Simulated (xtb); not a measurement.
xtb input (GFN1-xTB):

```bash
xtb mol.xyz --gfn 1 --sp --chrg 0 --uhf 1
```
mol.xyz:
```
2

Si    -0.00000000    -0.00000000    -1.60880547
Br     0.00000000     0.00000000     0.64352219
```

Output:

```
-----------------------------------------------------------
     |                   =====================                   |
     |                           x T B                           |
     |                   =====================                   |
     |                         S. Grimme                         |
     |          Mulliken Center for Theoretical Chemistry        |
     |                    University of Bonn                     |
      -----------------------------------------------------------

   xtb is free software: you can redistribute it and/or modify it under
   the terms of the GNU Lesser General Public License as published by
   the Free Software Foundation, either version 3 of the License, or
   (at your option) any later version.

   xtb is distributed in the hope that it will be useful,
   but WITHOUT ANY WARRANTY; without even the implied warranty of
   MERCHANTABILITY or FITNESS FOR A PARTICULAR PURPOSE.  See the
   GNU Lesser General Public License for more details.

   Cite this work as:
   * C. Bannwarth, E. Caldeweyher, S. Ehlert, A. Hansen, P. Pracht,
     J. Seibert, S. Spicher, S. Grimme, WIREs Comput. Mol. Sci., 2020, 11,
     e01493. DOI: 10.1002/wcms.1493

   for GFN2-xTB:
   * C. Bannwarth, S. Ehlert and S. Grimme., J. Chem. Theory Comput., 2019,
     15, 1652-1671. DOI: 10.1021/acs.jctc.8b01176
   for GFN1-xTB:
   * S. Grimme, C. Bannwarth, P. Shushkov, J. Chem. Theory Comput., 2017,
     13, 1989-2009. DOI: 10.1021/acs.jctc.7b00118
   for GFN0-xTB:
   * P. Pracht, E. Caldeweyher, S. Ehlert, S. Grimme, ChemRxiv, 2019, preprint.
     DOI: 10.26434/chemrxiv.8326202.v1
   for GFN-FF:
   * S. Spicher and S. Grimme, Angew. Chem. Int. Ed., 2020, 59, 15665-15673.
     DOI: 10.1002/anie.202004239

   for ALPB and GBSA implicit solvation:
   * S. Ehlert, M. Stahn, S. Spicher, S. Grimme, J. Chem. Theory Comput.,
     2021, 17, 4250-4261. DOI: 10.1021/acs.jctc.1c00471

   for ddCOSMO and CPCM-X implicit solvation:
   * M. Stahn, S. Ehlert, S. Grimme, J. Phys. Chem. A,
     2023, XX, XXXX-XXXX. DOI: 10.1021/acs.jpca.3c04382

   for DFT-D4:
   * E. Caldeweyher, C. Bannwarth and S. Grimme, J. Chem. Phys., 2017,
     147, 034112. DOI: 10.1063/1.4993215
   * E. Caldeweyher, S. Ehlert, A. Hansen, H. Neugebauer, S. Spicher,
     C. Bannwarth and S. Grimme, J. Chem. Phys., 2019, 150, 154122.
     DOI: 10.1063/1.5090222
   * E. Caldeweyher, J.-M. Mewes, S. Ehlert and S. Grimme, Phys. Chem. Chem. Phys.
     2020, 22, 8499-8512. DOI: 10.1039/D0CP00502A

   for sTDA-xTB:
   * S. Grimme and C. Bannwarth, J. Chem. Phys., 2016, 145, 054103.
     DOI: 10.1063/1.4959605

   in the mass-spec context:
   * V. Asgeirsson, C. Bauer and S. Grimme, Chem. Sci., 2017, 8, 4879.
     DOI: 10.1039/c7sc00601b
   * J. Koopman and S. Grimme, ACS Omega 2019, 4, 12, 15120-15133.
     DOI: 10.1021/acsomega.9b02011

   for metadynamics refer to:
   * S. Grimme, J. Chem. Theory Comput., 2019, 155, 2847-2862
     DOI: 10.1021/acs.jctc.9b00143

   for SPH calculations refer to:
   * S. Spicher and S. Grimme, J. Chem. Theory Comput., 2021, 17, 1701-1714
     DOI: 10.1021/acs.jctc.0c01306

   for ONIOM refer to:
   * C. Plett, A. Katbashev, S. Ehlert, S. Grimme, M. Bursch,
     Phys. Chem. Chem. Phys., 2023, 25, 17860-17868. DOI: 10.1039/D3CP02178E

   for DIPRO refer to:
   * J. Kohn, N. Gildemeister, S. Grimme, D. Fazzi, A. Hansen,
     J. Chem. Phys., 2023, just accepted.

   for PTB refer to:
   * S. Grimme, M. Mueller, A. Hansen, J. Chem. Phys., 2023, 158, 124111.
     DOI: 10.1063/5.0137838

   with help from (in alphabetical order)
   P. Atkinson, C. Bannwarth, F. Bohle, G. Brandenburg, E. Caldeweyher
   M. Checinski, S. Dohm, S. Ehlert, S. Ehrlich, I. Gerasimov, C. Hölzer
   A. Katbashev, J. Kohn, J. Koopman, C. Lavigne, S. Lehtola, F. März, M. Müller,
   F. Musil, H. Neugebauer, J. Pisarek, C. Plett, P. Pracht, F. Pultar,
   J. Seibert, P. Shushkov, S. Spicher, M. Stahn, M. Steiner, T. Strunk,
   J. Stückrath, T. Rose, and J. Unsleber

   ID    Z sym.   atoms
    1   14 Si     1
    2   35 Br     2

           -------------------------------------------------
          |                Calculation Setup                |
           -------------------------------------------------

           -------------------------------------------------
          |                 G F N 1 - x T B                 |
           -------------------------------------------------

        Reference                      10.1021/acs.jctc.7b00118
      * Hamiltonian:
        H0-scaling (s, p, d)           1.850000    2.250000    2.000000
        zeta-weighting                 0.000000
      * Dispersion:
        s8                             2.400000
        a1                             0.630000
        a2                             5.000000
        s9                             0.000000
      * Repulsion:
        kExp                           1.500000
        rExp                           1.000000
      * Coulomb:
        alpha                          2.000000
        third order                    atomic
        anisotropic                    false
      * Halogen bond correction:
        rad-scale                      1.300000
        damping                        0.440000

          ...................................................
          :                      SETUP                      :
          :.................................................:
          :  # basis functions                  20          :
          :  # atomic orbitals                  18          :
          :  # shells                            6          :
          :  # electrons                        11          :
          :  # halogen bonds                     0          :
          :  max. iterations                   250          :
          :  Hamiltonian                  GFN1-xTB          :
          :  restarted?                      false          :
          :  GBSA solvation                  false          :
          :  PC potential                    false          :
          :  electronic temp.          300.0000000     K    :
          :  accuracy                    1.0000000          :
          :  -> integral cutoff          0.2500000E+02      :
          :  -> integral neglect         0.1000000E-07      :
          :  -> SCF convergence          0.1000000E-05 Eh   :
          :  -> wf. convergence          0.2000000E-04 e    :
          :  Broyden damping             0.4000000          :
          :  net charge                          0          :
          :  unpaired electrons                  1          :
          ...................................................

 iter      E             dE          RMSdq      gap      omega  full diag
   1     -5.4930923 -0.549309E+01  0.659E+00    0.00       0.0  T
   2     -5.5285812 -0.354889E-01  0.674E+00    0.00       1.0  T
   3     -5.6529398 -0.124359E+00  0.267E+00    0.00       1.0  T
   4     -5.6614932 -0.855337E-02  0.465E-01    0.00       1.0  T
   5     -5.6614861  0.710149E-05  0.155E-01    0.00       1.0  T
   6     -5.6615171 -0.309982E-04  0.778E-02    0.00       1.0  T
   7     -5.6615355 -0.183957E-04  0.300E-03    0.00      23.5  T
   8     -5.6615355 -0.224427E-07  0.130E-03    0.00      54.3  T
   9     -5.6615355 -0.180185E-08  0.233E-04    0.00     303.2  T
  10     -5.6615355 -0.402292E-10  0.378E-05    0.00    1871.6  T
  11     -5.6615355 -0.243450E-11  0.583E-07    0.00  100000.0  T

   *** convergence criteria satisfied after 11 iterations ***

         #    Occupation            Energy/Eh            Energy/eV
      -------------------------------------------------------------
         1        2.0000           -0.6747996             -18.3622
         2        2.0000           -0.5214251             -14.1887
         3        2.0000           -0.4222971             -11.4913
         4        2.0000           -0.4222971             -11.4913
         5        2.0000           -0.3960243             -10.7764
         6        0.5000           -0.2579318              -7.0187 (HOMO)
         7        0.5000           -0.2579318              -7.0187 (LUMO)
         8                         -0.1855777              -5.0498
         9                         -0.0855592              -2.3282
        10                         -0.0855592              -2.3282
        11                         -0.0741361              -2.0173
       ...                                ...                  ...
        18                          0.6932422              18.8641
      -------------------------------------------------------------
                  HL-Gap            0.0000000 Eh            0.0000 eV
             Fermi-level           -0.2924549 Eh           -7.9581 eV

 SCC (total)                   0 d,  0 h,  0 min,  0.005 sec
 SCC setup                      ...        0 min,  0.000 sec (  2.928%)
 Dispersion                     ...        0 min,  0.000 sec (  1.235%)
 classical contributions        ...        0 min,  0.000 sec (  0.532%)
 integral evaluation            ...        0 min,  0.001 sec ( 26.746%)
 iterations                     ...        0 min,  0.002 sec ( 39.711%)
 molecular gradient             ...        0 min,  0.001 sec ( 23.847%)
 printout                       ...        0 min,  0.000 sec (  4.634%)

         :::::::::::::::::::::::::::::::::::::::::::::::::::::
         ::                     SUMMARY                     ::
         :::::::::::::::::::::::::::::::::::::::::::::::::::::
         :: total energy              -5.647741039205 Eh    ::
         :: gradient norm              0.001542210107 Eh/a0 ::
         :: HOMO-LUMO gap              0.000000000000 eV    ::
         ::.................................................::
         :: SCC energy                -5.661535504815 Eh    ::
         :: -> electrostatic           0.004587290573 Eh    ::
         :: repulsion energy           0.014272793023 Eh    ::
         :: dispersion energy         -0.000478327413 Eh    ::
         :: halogen bond corr.         0.000000000000 Eh    ::
         :: add. restraining           0.000000000000 Eh    ::
         :: total charge              -0.000000000000 e     ::
         :::::::::::::::::::::::::::::::::::::::::::::::::::::

           -------------------------------------------------
          |                Property Printout                |
           -------------------------------------------------

    * Orbital Energies and Occupations

         #    Occupation            Energy/Eh            Energy/eV
      -------------------------------------------------------------
         1        2.0000           -0.6747996             -18.3622
         2        2.0000           -0.5214251             -14.1887
         3        2.0000           -0.4222971             -11.4913
         4        2.0000           -0.4222971             -11.4913
         5        2.0000           -0.3960243             -10.7764
         6        0.5000           -0.2579318              -7.0187 (HOMO)
         7        0.5000           -0.2579318              -7.0187 (LUMO)
         8                         -0.1855777              -5.0498
         9                         -0.0855592              -2.3282
        10                         -0.0855592              -2.3282
        11                         -0.0741361              -2.0173
        12                         -0.0741361              -2.0173
        13                         -0.0245425              -0.6678
        14                         -0.0245425              -0.6678
        15                         -0.0133427              -0.3631
        16                          0.1701420               4.6298
        17                          0.1701420               4.6298
        18                          0.6932422              18.8641
Note: The following floating-point exceptions are signalling: IEEE_DENORMAL
normal termination of xtb
      -------------------------------------------------------------
                  HL-Gap            0.0000000 Eh            0.0000 eV
             Fermi-level           -0.2924549 Eh           -7.9581 eV

  Mulliken/CM5 charges         n(s)   n(p)   n(d)
     1Si    0.12457  0.06955   1.883  1.665  0.327
     2Br   -0.12457 -0.06955   1.914  5.148  0.062

Wiberg/Mayer (AO) data.
largest (>0.10) Wiberg bond orders for each atom

 ---------------------------------------------------------------------------
     #   Z sym  total        # sym  WBO       # sym  WBO       # sym  WBO
 ---------------------------------------------------------------------------
     1  14 Si   1.574 --     2 Br   1.574
     2  35 Br   1.574 --     1 Si   1.574
 ---------------------------------------------------------------------------

Topologies differ in total number of bonds
Writing topology from bond orders to xtbtopo.mol

 dipole moment from electron density (au)
     X       Y       Z
  -0.0000  -0.0000  -0.9370  total (Debye):    2.382

           -------------------------------------------------
          | TOTAL ENERGY               -5.647741039205 Eh   |
          | GRADIENT NORM               0.001542210107 Eh/α |
          | HOMO-LUMO GAP               0.000000000000 eV   |
           -------------------------------------------------

------------------------------------------------------------------------
------------------------------------------------------------------------
 total:
 SCF:
```
